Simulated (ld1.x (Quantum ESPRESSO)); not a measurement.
**Building the TM potential for selenium (BP86, scalar-relativistic).**

Se (Z = 34), norm-conserving Troullier–Martins (Kleinman–Bylander form), made with ld1.x (Quantum ESPRESSO) 7.5 (BP86, scalar-relativistic). Core [Ar], reference 3d10 4s2 4p3.5 (charge +0.5). Waves: 4s (bound): rc 1.30 bohr; 4p (bound): rc 1.30 bohr; 3d (bound): rc 0.65 bohr. Local part: all-electron potential smoothed inside 1.15 bohr (lloc = -1). Core correction: none.

All-electron outer shells of the reference configuration (BP86, scalar-relativistic, ld1.x):

```csv
shell,level (eV),outermost node (bohr),outermost maximum (bohr)
3p,-158.09,0.21,0.50
3d,-58.26,–,0.45
4s,-22.04,0.70,1.51
4p,-10.91,0.74,1.77
```

Calculated quality:

| Quantity | Value |
| --- | --- |
| Ghost test | ghost state, extra bound levels that the all-electron valence spectrum of the same l lacks: s at -43.9 eV; a true bound ghost makes a file unfit for plane-wave use (spherical-Bessel basis up to 400 Ry, 20 bohr box) |
| Configuration tests | 1 of 7 tests not solved or not reliable; not counted: 3d9 4s2 4p4 (solver errors, printed error -19.2 eV) |

Generation and tests took about 2.9 s on one core of a shared server CPU.
